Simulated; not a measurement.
Values are calculated unless marked as measured or tabulated.
All-electron atom: Mt I in [Rn] 5f14 6d7 7s2 (a chosen configuration; the ground configuration is not known). Level of theory: scalar-relativistic Kohn-Sham, BLYP, spin-polarised, spherical densities, finite nucleus; open shells are filled with parallel spins first (spin-orbit coupling, left out, can overturn this in heavy ions); Fermi nuclear charge, rms radius 6.02 fm (estimated from 0.836 A^(1/3) + 0.57 fm) (a radial shooting solver on a logarithmic mesh with Libxc functionals).

Local quantities along the radius. ELF = 1/(1 + alpha^2) is the electron localisation function; alpha = (tau - tau_W)/tau_unif compares the Pauli kinetic energy density with that of the uniform gas (summed over spins); r v_xc is r times the local exchange-correlation potential of spin up (hartree bohr); s = |grad rho|/(2 (3 pi^2)^(1/3) rho^(4/3)) is the reduced gradient; -r V(r) is the screened charge that the Kohn-Sham potential of spin up presents (atomic units). tau is taken from the large components.

r (bohr)    ELF    alpha   r v_xc       s  -r V(r)
0.001382  0.999  0.02427  -0.2439  0.8519    107.8
0.001622  0.999  0.02851  -0.2638  0.8114    107.6
0.001888  0.999  0.03372  -0.2842  0.7805    107.4
0.002216  0.998  0.04099  -0.3071  0.7558    107.1
0.0026    0.997  0.05090  -0.3312  0.7387    106.8
0.003027  0.996  0.06395  -0.3549  0.7297    106.4
0.003552  0.993  0.08351  -0.3801  0.7275    106.0
0.004135  0.988   0.1106  -0.4038  0.7321    105.5
0.004853  0.977   0.1535  -0.4277  0.7436    104.9
0.005695  0.954   0.2200  -0.4496  0.7600    104.2
0.00663   0.908   0.3183  -0.4679  0.7769    103.5
0.00778   0.814   0.4785  -0.4842  0.7885    102.7
0.009057  0.669   0.7028  -0.4971  0.7814    101.7
0.01063   0.496    1.008  -0.5091  0.7365    100.6
0.01247   0.372    1.299  -0.5226  0.6385    99.39
0.01452   0.334    1.412  -0.5432  0.5076    98.05
0.01704   0.381    1.275  -0.5856  0.3762    96.48
0.01984   0.495    1.011  -0.6500  0.3012    94.82
0.02328   0.634   0.7593  -0.7287  0.2864    92.87
0.02732   0.729   0.6103  -0.8004  0.3203    90.69
0.0318    0.753   0.5722  -0.8517  0.3772    88.39
0.03732   0.702   0.6510  -0.8829  0.4422    85.73
0.04345   0.570   0.8686  -0.8918  0.4791    82.96
0.05099   0.405    1.212  -0.8918  0.4410    79.77
0.05983   0.350    1.364  -0.9162  0.3129    76.32
0.06965   0.441    1.126   -1.006  0.2084    72.83
0.08174   0.607   0.8047   -1.135  0.2053    68.92
0.09592   0.695   0.6630   -1.223  0.2828    64.76
0.1117    0.650   0.7336   -1.243  0.3774    60.60
0.131     0.467    1.068   -1.209  0.4217    56.05
0.1526    0.336    1.405   -1.184  0.3196    51.59
0.179     0.424    1.167   -1.284  0.1736    46.89
0.2101    0.626   0.7736   -1.452  0.1870    42.20
0.2446    0.706   0.6456   -1.520  0.3014    37.78
0.287     0.626   0.7728   -1.464  0.4521    33.30
0.3341    0.404    1.216   -1.337  0.5236    29.24
0.3921    0.293    1.553   -1.253  0.3599    25.16
0.4601    0.471    1.060   -1.371  0.2056    21.37
0.5357    0.633   0.7612   -1.488  0.2525    17.96
0.6286    0.626   0.7722   -1.497  0.3633    14.63
0.7318    0.536   0.9301   -1.435  0.4484    11.84
0.8588    0.459    1.085   -1.358  0.4867    9.353
1.008     0.462    1.080   -1.310  0.4984    7.314
1.173     0.502   0.9957   -1.280  0.5319    5.738
1.377     0.513   0.9741   -1.238  0.5957    4.395
1.603     0.482    1.037   -1.186  0.6589    3.380
1.881     0.447    1.112   -1.122  0.7181    2.549
2.207     0.439    1.131   -1.049  0.7983    1.919
2.57      0.438    1.132  -0.9644  0.9357    1.468
3.016     0.410    1.200  -0.8571   1.184    1.114
3.511     0.334    1.411  -0.7456   1.562   0.8665
4.12      0.214    1.916  -0.6341   2.202   0.6818
4.835     0.098    3.031  -0.5355   3.290   0.5515
5.628     0.032    5.480  -0.4335   5.135   0.4382
6.605     0.007    12.27  -0.3175   8.801   0.3186
7.689     0.001    31.82  -0.2429   15.76   0.2431
9.023     0.000    107.0  -0.1845   31.75   0.1845

On this mesh the ELF has minima near r = 0.015, 0.060, 0.15, 0.39, 0.86 bohr, which separate the shells, and maxima near 0.032 (0.75), 0.096 (0.69), 0.24 (0.71), 0.54 (0.63), 1.4 (0.51).

Cost: the calculation behind this took 0.51 s (wall time) on one thread of Arm Neoverse N1. The host was shared with other jobs, which can slow a run.
